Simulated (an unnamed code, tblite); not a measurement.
Cost and result up the ladder for Cu(IMe)(CN) (C6H8CuN3) (18 atoms). Charge 0, multiplicity 1. Geometry: PBE-D4/def2-SVP.

```xyz
18

Cu   -0.677    1.387   -1.423
C    -0.064    0.137   -0.137
N    -0.783   -0.466    0.860
C    -2.198   -0.218    1.089
C     0.006   -1.329    1.604
C     1.265   -1.271    1.062
N     1.198   -0.375    0.007
C     2.314   -0.008   -0.852
H    -2.784   -1.151    0.970
H    -2.365    0.191    2.105
H    -2.536    0.521    0.339
H    -0.382   -1.908    2.448
H     2.187   -1.789    1.342
H     1.940    0.717   -1.599
H     3.125    0.462   -0.261
H     2.713   -0.899   -1.377
C    -1.285    2.613   -2.688
N    -1.671    3.387   -3.489
```

The unnamed code on 2 threads of AMD EPYC 7R13 on a shared host and a share (18 GiB) of an NVIDIA H100 80GB HBM3; xTB runs through tblite. Times are rough, summed over both states, and most runs start from the orbitals of an earlier one. PBE0-D4/def2-TZVP serves as the yardstick here, not as an exact answer. The other state is a doublet.

The xTB rows come from tblite.

Raw xTB energies of ions are shifted by several eV.

```json
{"level": "BLYP-D4/def2-TZVP (with forces)", "functions": "372", "vertical IE (eV)": "8.27", "difference from PBE0-D4/def2-TZVP (eV)": "-0.30"}
{"level": "PBE0-D4/def2-TZVP (with forces)", "functions": "372", "vertical IE (eV)": "8.56", "difference from PBE0-D4/def2-TZVP (eV)": "0.00"}
{"level": "PBE-D4/def2-TZVP", "functions": "372", "vertical IE (eV)": "8.36", "difference from PBE0-D4/def2-TZVP (eV)": "-0.20"}
{"level": "GFN2-xTB", "functions": "53", "vertical IE (eV)": "11.95", "difference from PBE0-D4/def2-TZVP (eV)": "3.38"}
{"level": "GFN1-xTB", "functions": "61", "vertical IE (eV)": "12.99", "difference from PBE0-D4/def2-TZVP (eV)": "4.43"}
```

Q: Estimate how long each takes.

A: PBE-D4/def2-TZVP 22 s; BLYP-D4/def2-TZVP (with forces) 22 s; PBE0-D4/def2-TZVP (with forces) 26 s. On shared hardware such times vary by a factor of up to 3.

Wall time of the runs with 18 atoms in the input: BLYP-D4/def2-TZVP single point in the unnamed code (2 runs), 6 to 16 s each on one NVIDIA H100 GPU, with 2 threads; PBE-D4/def2-TZVP single point in the unnamed code (2 runs), 8.5 to 14 s each on one NVIDIA H100 GPU, with 2 threads; PBE0-D4/def2-TZVP single point in the unnamed code (2 runs), 8.5 to 18 s each on one NVIDIA H100 GPU, with 2 threads. They ran on 2 threads of AMD EPYC 7R13, plus one NVIDIA H100 GPU. Each time covers all that its run computed. The machines and some GPUs were shared, so the times are rough. The unnamed code was a development build.
